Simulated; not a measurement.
Calculated with an electronic-structure code (gas phase, PBE0-D4/def2-TZVP geometries, no zero-point term in ΔE). CCSD(T)/CBS adds triple-zeta CCSD(T) − MP2 to the extrapolated MP2 energy (def2 sets, frozen cores). This one scheme is used for every species. DFT in def2-TZVPP. B3LYP here is the variant with VWN-RPA as its local correlation; programs differ in this. Each species was taken in one conformer, which may not be the lowest.

Reaction (redistribution): `O=C[SiH2]CS` + `F[SiH2]N[SiH3]` → `O=C[SiH2][SiH2]F` + `[SiH3]NCS`

`O=C[SiH2]CS`:

Cartesian coordinates in Å:
```
O 1.546 0.716 -1.349
C 1.699 0.342 -0.212
Si 0.281 -0.445 0.827
C -1.297 -0.442 -0.175
S -1.782 1.256 -0.600
H 2.710 0.434 0.254
H 0.131 0.333 2.083
H 0.749 -1.822 1.165
H -1.223 -1.058 -1.074
H -2.116 -0.844 0.425
H -0.698 1.532 -1.344
```

`F[SiH2]N[SiH3]`:

Z-matrix (Å, degrees):
```
Si
N 1 1.706
F 1 1.601 2 112.6
H 1 1.478 2 108.8 3 117.8
H 1 1.480 2 109.3 3 -117.5
Si 2 1.733 1 128.1 3 -87.6
H 2 1.011 1 115.6 3 85.3
H 6 1.487 2 110.9 1 -127.0
H 6 1.487 2 112.0 1 112.6
H 6 1.483 2 106.7 1 -7.3
```

`O=C[SiH2][SiH2]F`:

Z-matrix (Å, degrees):
```
Si
C 1 1.929
Si 1 2.347 2 103.7
H 1 1.489 2 108.6 3 -121.4
H 1 1.489 2 108.6 3 121.3
O 2 1.207 1 120.1 3 -0.2
H 2 1.115 1 120.7 3 179.8
F 3 1.608 1 109.2 2 -179.9
H 3 1.483 1 110.8 2 -61.3
H 3 1.483 1 110.8 2 61.6
```

`[SiH3]NCS`:

Z-matrix (Å, degrees):
```
Si
N 1 1.728
H 1 1.490 2 115.5
H 1 1.485 2 106.9 3 120.5
H 1 1.486 2 107.0 3 -120.2
C 2 1.425 1 123.6 3 73.9
H 2 1.009 1 118.0 3 -79.4
S 6 1.847 2 111.1 1 -82.2
H 6 1.091 2 111.1 1 157.5
H 6 1.091 2 109.5 1 37.5
H 8 1.344 6 97.1 2 -174.9
```

(1) Is it downhill or uphill in electronic energy at CCSD(T)/CBS, and by how much? (Estimate.)

(2) What do these levels give: B3LYP-D4, ωB97M-V, PBE, HF/def2-TZVPP, CCSD(T)/def2-TZVPP, HF/def2-QZVPP? (Best estimate.)

Largest T1 diagnostic among the species: 0.015.

## Answers

(1) The calculation gave: Uphill: ΔE = +39.0 kcal/mol.

(2) Computed: B3LYP-D4 36.5, ωB97M-V 39.5, PBE 32.6, HF/def2-TZVPP 38.9, CCSD(T)/def2-TZVPP 38.4, HF/def2-QZVPP 39.2 kcal/mol.

From PBE to PBE0 (25 % exact exchange), in def2-TZVPP and without D4, ΔE moves by +2.1 kcal/mol.

Wall-clock times of runs on species here (10 to 11 atoms): PBE0-D4/def2-TZVPP single point (4 runs), 2.4 to 4.1 s each on 2 to 4 threads; B97M-V/def2-TZVPP single point, 9 s on 2 threads; wB97M-V/def2-TZVPP single point (4 runs), 8.5 to 13 s each on 2 to 4 threads; MP2/def2-QZVPP single point (3 runs), 15 to 25 s each on 4 threads; PBE0-D4/def2-TZVP relaxation (4 runs), 10 to 58 s each on 2 to 4 threads, plus one NVIDIA H100 GPU for one of the runs; CCSD(T)/def2-TZVPP single point (4 runs), 2 s to 2.8 min each on 2 to 4 threads, plus one NVIDIA H100 GPU for one of the runs. They ran on various AMD EPYC and Arm Neoverse processors. The hosts and some GPUs were shared with other jobs. The program was a development build.
